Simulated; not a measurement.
All-electron atom: the mercury ion Hg78+ in [He]. Method: scalar-relativistic Kohn-Sham, exchange-only r2SCAN, spin-polarised, spherical densities, finite nucleus; meta-GGA in the generalised Kohn-Sham scheme; Fermi nuclear charge, rms radius 5.4648 fm; computed with a radial shooting solver on a logarithmic mesh with Libxc functionals.

Radial electron density D(r) = 4 pi r^2 rho(r):

| r (bohr) | D(r) (e/bohr) |
|---|---|
| 0.0009966 | 9.358 |
| 0.001097 | 10.77 |
| 0.001208 | 12.37 |
| 0.001329 | 14.18 |
| 0.001452 | 16.05 |
| 0.001598 | 18.33 |
| 0.001759 | 20.89 |
| 0.001921 | 23.48 |
| 0.002114 | 26.62 |
| 0.002327 | 30.07 |
| 0.002541 | 33.53 |
| 0.002797 | 37.63 |
| 0.003079 | 42.04 |
| 0.003389 | 46.77 |
| 0.003701 | 51.34 |
| 0.004074 | 56.54 |
| 0.004485 | 61.90 |
| 0.004897 | 66.87 |
| 0.00539 | 72.24 |
| 0.005934 | 77.43 |
| 0.006479 | 81.89 |
| 0.007132 | 86.25 |
| 0.007851 | 89.90 |
| 0.008642 | 92.63 |
| 0.009437 | 94.15 |
| 0.01039 | 94.58 |
| 0.01143 | 93.58 |
| 0.01249 | 91.31 |
| 0.01374 | 87.36 |
| 0.01513 | 81.91 |
| 0.01652 | 75.73 |
| 0.01819 | 67.92 |
| 0.02002 | 59.32 |
| 0.02204 | 50.31 |
| 0.02406 | 42.06 |
| 0.02649 | 33.44 |
| 0.02916 | 25.58 |
| 0.03184 | 19.27 |
| 0.03505 | 13.53 |
| 0.03858 | 9.027 |
| 0.04212 | 5.928 |
| 0.04637 | 3.532 |
| 0.05104 | 1.966 |
| 0.05618 | 1.016 |
| 0.06135 | 0.5160 |
| 0.06753 | 0.2261 |
| 0.07434 | 0.08981 |
| 0.08118 | 0.03502 |
| 0.08936 | 0.01119 |
| 0.09836 | 0.003137 |
| 0.1074 | 0.0008621 |
| 0.1182 | 0.0001812 |

D(r) has 1 maximum, at r = 0.0102 bohr.

Cost: the run behind this needed 0.05 s of wall time on one thread of Arm Neoverse N1. The host was shared with other jobs, which can slow a run.
